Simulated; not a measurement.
Ni(tmeda)(SMe)2 (C₈H₂₂N₂NiS₂). The state is a singlet with charge 0. Geometry PBE-D4/def2-SVP.

```xyz
35

Ni    0.085    0.072    0.515
N     0.482    1.092   -1.214
C    -0.439    2.244   -1.284
C     1.875    1.578   -1.255
C     0.242    0.125   -2.309
C    -0.968   -0.728   -1.986
N    -0.800   -1.354   -0.655
C     0.100   -2.523   -0.705
C    -2.110   -1.769   -0.115
H    -0.286    2.821   -2.227
H    -0.236    2.896   -0.411
H    -1.491    1.906   -1.234
H     2.079    2.119   -2.209
H     2.569    0.720   -1.165
H     2.022    2.247   -0.383
H     1.146   -0.511   -2.400
H     0.116    0.644   -3.289
H    -1.139   -1.495   -2.778
H    -1.880   -0.099   -1.949
H    -0.322   -3.324   -1.358
H     0.217   -2.908    0.327
H     1.096   -2.233   -1.088
H    -2.585   -2.535   -0.771
H    -1.939   -2.172    0.904
H    -2.775   -0.887   -0.040
S    -0.059   -1.187    2.301
C    -1.293   -0.403    3.398
H    -1.004    0.652    3.578
H    -1.300   -0.957    4.359
H    -2.317   -0.434    2.969
S     0.742    1.755    1.754
C     2.303    1.237    2.550
H     2.140    0.281    3.088
H     2.600    2.025    3.271
H     3.127    1.107    1.816
```

The 6-31G sets use Cartesian d functions. Single mean-field runs in def2-TZVP are fitted with def2-universal-jkfit. The restricted singlet is unstable towards broken spin symmetry in Hartree–Fock (as tested in another run); at HF/STO-3G, HF/6-31G, revPBE-D4/def2-TZVP, r2SCAN-D4/def2-TZVP and others this wasn't settled.

**Question.** Estimate the orbital energies around the gap (eV) with HF/STO-3G, HF/6-31G, revPBE-D4/def2-TZVP, r2SCAN-D4/def2-TZVP, PBE0-D4/def2-TZVP.

**Answer.** 
```tsv
orbital	HF/STO-3G	HF/6-31G	revPBE-D4/def2-TZVP	r2SCAN-D4/def2-TZVP	PBE0-D4/def2-TZVP
HOMO−13	-13.35	-14.50	-8.85	-9.26	-10.38
HOMO−12	-12.94	-14.29	-8.81	-9.18	-10.32
HOMO−11	-12.78	-14.29	-7.89	-8.24	-9.31
HOMO−10	-12.75	-14.10	-7.80	-8.13	-9.09
HOMO−9	-12.45	-14.00	-7.30	-7.64	-8.74
HOMO−8	-12.42	-13.97	-7.23	-7.53	-8.61
HOMO−7	-11.46	-12.39	-5.71	-6.05	-7.80
HOMO−6	-9.40	-12.15	-5.41	-5.65	-6.70
HOMO−5	-9.06	-11.19	-5.19	-5.58	-6.68
HOMO−4	-7.06	-11.08	-4.37	-4.70	-6.50
HOMO−3	-5.97	-9.05	-4.13	-4.49	-6.38
HOMO−2	-4.61	-8.25	-3.82	-4.11	-5.93
HOMO−1	-4.06	-7.42	-3.64	-3.91	-4.92
HOMO	-1.64	-6.98	-3.48	-3.79	-4.90
LUMO	7.70	3.24	-1.94	-1.92	-0.83
LUMO+1	8.59	3.93	-0.20	0.16	0.41
LUMO+2	12.47	5.47	0.04	0.26	0.71
LUMO+3	13.21	5.47	0.60	1.06	1.26
LUMO+4	13.23	5.78	0.72	1.16	1.39
LUMO+5	14.04	6.38	0.73	1.25	1.47
```

Time and hardware: 5 timed runs behind this (inputs of 35 atoms) took 2 to 8.5 s of wall time each (median 6.5 s), on one NVIDIA H100 GPU, with 2 threads of AMD EPYC 7R13. Of these: revPBE-D4/def2-TZVP single point, 6.5 s; PBE0-D4/def2-TZVP single point, 7.5 s; r2SCAN-D4/def2-TZVP single point, 8.5 s. Launch command: `dft run in.yaml --threads 2 --pin off --events-out ev --progress --plain --max-ram 32768MiB --backend cuda --devices 0, --max-vram 18GiB`. This isn't a like-for-like benchmark. The hosts and some GPUs were shared with other jobs. The program was a development build.
